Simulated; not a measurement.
Values are calculated unless marked as measured or tabulated.
Sr14+, configuration [Ne] 3p6 3d6 4d2 (not the ground configuration).

Code: a radial shooting solver on a logarithmic mesh with Libxc functionals. Model: scalar-relativistic Kohn-Sham, LDA (Slater exchange, Perdew-Wang correlation), spin-polarised, spherical densities, point nucleus; open shells are filled with parallel spins first (spin-orbit coupling, left out, can overturn this in heavy ions).

Energy parts (hartree):
total: -3053.27411
kinetic: 3132.39647
electron-nucleus: -6988.69303
Hartree: 889.15943
exchange-correlation: -86.13698

Orbitals (lengths in bohr, moments of r in powers of bohr; <r^-3> diverges for s and p1/2; r(max) is where P^2 peaks):
[
 {"orbital": "1s up", "occ.": "1", "eigenvalue (hartree)": "-601.7625", "r(max)": "0.02556", "<1/r>": "38.95", "<r^-3>": "-"},
 {"orbital": "1s down", "occ.": "1", "eigenvalue (hartree)": "-601.7571", "r(max)": "0.02556", "<1/r>": "38.95", "<r^-3>": "-"},
 {"orbital": "2s up", "occ.": "1", "eigenvalue (hartree)": "-95.77236", "r(max)": "0.1452", "<1/r>": "8.712", "<r^-3>": "-"},
 {"orbital": "2s down", "occ.": "1", "eigenvalue (hartree)": "-95.48127", "r(max)": "0.1450", "<1/r>": "8.728", "<r^-3>": "-"},
 {"orbital": "2p up", "occ.": "3", "eigenvalue (hartree)": "-87.06128", "r(max)": "0.1159", "<1/r>": "8.510", "<r^-3>": "1809"},
 {"orbital": "2p down", "occ.": "3", "eigenvalue (hartree)": "-86.83661", "r(max)": "0.1158", "<1/r>": "8.525", "<r^-3>": "1816"},
 {"orbital": "3p up", "occ.": "3", "eigenvalue (hartree)": "-23.87063", "r(max)": "0.4121", "<1/r>": "3.008", "<r^-3>": "335.9"},
 {"orbital": "3p down", "occ.": "3", "eigenvalue (hartree)": "-23.48693", "r(max)": "0.4131", "<1/r>": "2.993", "<r^-3>": "331.6"},
 {"orbital": "3d up", "occ.": "5", "eigenvalue (hartree)": "-19.38582", "r(max)": "0.3465", "<1/r>": "2.823", "<r^-3>": "46.01"},
 {"orbital": "3d down", "occ.": "1", "eigenvalue (hartree)": "-18.95542", "r(max)": "0.3480", "<1/r>": "2.811", "<r^-3>": "45.61"},
 {"orbital": "4d up", "occ.": "2", "eigenvalue (hartree)": "-8.90737", "r(max)": "1.007", "<1/r>": "1.267", "<r^-3>": "12.31"},
 {"orbital": "4d down", "occ.": "0", "eigenvalue (hartree)": "-8.61061", "r(max)": "1.013", "<1/r>": "1.259", "<r^-3>": "12.24"}
]

The highest occupied level is 4d up at -242.38 eV. Spin moment in Bohr magnetons: 6. Summed over all electrons, <r^2> = 5.514 bohr^2, which gives a Langevin (diamagnetic) susceptibility term of -4.37 x 10^-6 cm^3/mol.

Timing: the run behind this took 0.24 s (wall time) on one thread (processor not recorded).
